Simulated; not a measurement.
Reaction (ligand exchange at the Hf–O bond): `FC(F)(F)C[O][Hf]([F])([F])[F]` + NH₃ → `[NH2][Hf]([F])([F])[F]` + `OCC(F)(F)F`

Computed with an electronic-structure code on PBE0-D4/def2-TZVP structures; ΔE is electronic, products minus reactants. CCSD(T)/CBS is the MP2 limit (def2-TZVPP, def2-QZVPP) plus CCSD(T) − MP2 in def2-TZVPP, frozen cores. This one scheme is used for every species. DFT in def2-TZVPP. Elements past krypton have def2 core potentials. For Hf outer-core shells are correlated without core-valence functions, which leaves a few kJ/mol of doubt a bond. One conformer a species, not always the lowest.

`FC(F)(F)C[O][Hf]([F])([F])[F]`:

Cartesian coordinates in Å:
```
F 1.597 1.124 -1.027
C 1.185 1.350 0.224
F 2.176 1.957 0.883
F 0.153 2.196 0.157
C 0.808 0.063 0.930
O -0.214 -0.579 0.264
Hf -1.623 -1.281 -0.822
F -3.077 -0.055 -0.895
F -0.994 -1.620 -2.585
F -2.227 -2.915 -0.052
H 0.512 0.323 1.951
H 1.705 -0.563 0.973
```

NH₃:

Z-matrix (Å, degrees):
```
N
H 1 1.013
H 1 1.013 2 107.1
H 1 1.013 2 107.1 3 -114.5
```

`[NH2][Hf]([F])([F])[F]`:

Z-matrix (Å, degrees):
```
Hf
F 1 1.908
F 1 1.905 2 113.2
N 1 2.017 2 108.8 3 119.1
F 1 1.910 2 107.1 3 -122.4
H 4 1.011 1 125.1 2 -133.4
H 4 1.011 1 126.2 2 47.3
```

`OCC(F)(F)F`:

Cartesian coordinates in Å:
```
O -1.030 -0.254 1.219
C 0.240 -0.162 0.650
C 0.195 0.358 -0.771
F -0.310 1.588 -0.851
F -0.567 -0.436 -1.544
F 1.423 0.381 -1.301
H -1.545 -0.899 0.725
H 0.821 0.544 1.246
H 0.774 -1.120 0.627
```

```csv
level,ΔE (kcal/mol),difference from CCSD(T)/CBS
LDA (SPW92),16.1,-1.5
PBE0-D4,16.8,-0.8
r2SCAN0-D4,17.2,-0.4
BHLYP-D4,18.4,0.8
CAM-B3LYP-D4,18.2,0.6
ωB97X-V,17.6,0.0
BHLYP,17.5,-0.1
LC-ωPBE,17.1,-0.5
CCSD/def2-SVP,20.6,3.0
HF/def2-TZVPP,18.2,0.6
MP2/def2-TZVPP,18.5,0.9
HF/def2-QZVPP,18.5,0.9
MP2/def2-QZVPP,18.2,0.6
HF/CBS(def2),18.5,0.9
MP2/CBS(def2),17.9,0.3
CCSD/CBS(def2),17.5,-0.1
CCSD(T)/CBS,17.6,0
```

Largest T1 diagnostic among the species: 0.016.

The D4 term adds +0.9 kcal/mol with B3LYP and +0.6 kcal/mol with PBE0; it sums over pairs of atoms, weighted by their polarisabilities, and B3LYP, whose exchange is more repulsive, gets the larger term. At CCSD(T), def2-SVP lies +3.1 kcal/mol from the extrapolated value and def2-TZVPP +0.6 kcal/mol. Leaving LDA and LC-ωPBE aside and taking each functional with its dispersion term where it has one, the values, not all of them listed here, spread over 1.8 kcal/mol, from PBE-D4 to BHLYP-D4.

B3LYP here is the variant with VWN-RPA as its local correlation; programs differ in this.

CCSD(T)/CBS has its own doubt, a few kJ/mol and more with outer-core shells, so smaller differences from it don't rank the levels.

Wall-clock times of runs on species here (4 to 12 atoms): LC-wPBE/def2-TZVPP single point (4 runs), 0.75 to 3.2 s each on 2 to 4 threads, plus one NVIDIA H100 GPU for one of the runs; CAM-B3LYP-D4/def2-TZVPP single point (4 runs), 0.56 to 2.8 s each on 2 to 4 threads, plus one NVIDIA H100 GPU for one of the runs; MP2/def2-QZVPP single point (3 runs), 5.5 to 9.5 s each on 2 to 4 threads, plus one NVIDIA H100 GPU for one of the runs; PBE0-D4/def2-TZVP vibrational analysis (4 runs), 7.5 s to 2.6 min each on 2 to 4 threads, plus one NVIDIA H100 GPU for one of the runs. They ran on various AMD EPYC and Arm Neoverse processors. The hosts and some GPUs were shared with other jobs. The program was a development build.
